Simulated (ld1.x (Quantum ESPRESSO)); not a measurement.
# thorium: TM semilocal pseudisation with PBE, scalar-relativistic reference atom.

Th (Z = 90), norm-conserving Troullier–Martins (semilocal form), made with ld1.x (Quantum ESPRESSO) 7.5 (PBE, scalar-relativistic). Core [Xe] 4f14 5d10 6s2, reference 5f0 6p6 6d2 7s0.5 7p0 (charge +1.5). Waves: 7s (bound): rc 3.55 bohr; 6d (bound): rc 2.25 bohr; 5f (bound, empty): rc 2.10 bohr; 6p (bound): rc 2.80 bohr. Local part: the p channel. Core correction: a·sin(br)/r model core inside 1.25 bohr.

All-electron outer shells of the reference configuration (PBE, scalar-relativistic, ld1.x):

```tsv
shell	level (eV)	outermost node (bohr)	outermost maximum (bohr)
5d	-100.30	0.44	0.83
6s	-55.25	0.81	1.42
6p	-32.65	0.92	1.67
5f	-13.11	0.46	1.15
7s	-12.17	1.81	3.32
6d	-11.70	1.12	2.34
7p	-7.82	2.22	4.26
```

(1) Estimate the cutoffs (Ry, on a coarse ladder) from which the occupation-weighted sum of valence levels, in a spherical-Bessel basis at the reference potential, stays within 10 and 1 mRy of its value at 400 Ry.

(2) Which valence shell sets the plane-wave cutoff?

## Answers

(1) 15 Ry and 25 Ry. The cutoffs count occupied waves only; the empty 5f level needs 60 Ry at the loose tolerance.

(2) 6p: its level needs 18 Ry to come within 1 mRy, against 10 Ry for 6d.

Its largest configuration-test error is +35 meV (5f1 6p6 6d1 7s2 7p0). 1 of 7 tests not solved or not reliable. Not counted: 5f0 6p6 6d1 7s2 7p1 (pseudo-atom not self-consistent, printed error -40.0 eV).

Timing: the calculation behind this took 3.7 s (wall time) on one thread (processor not recorded).
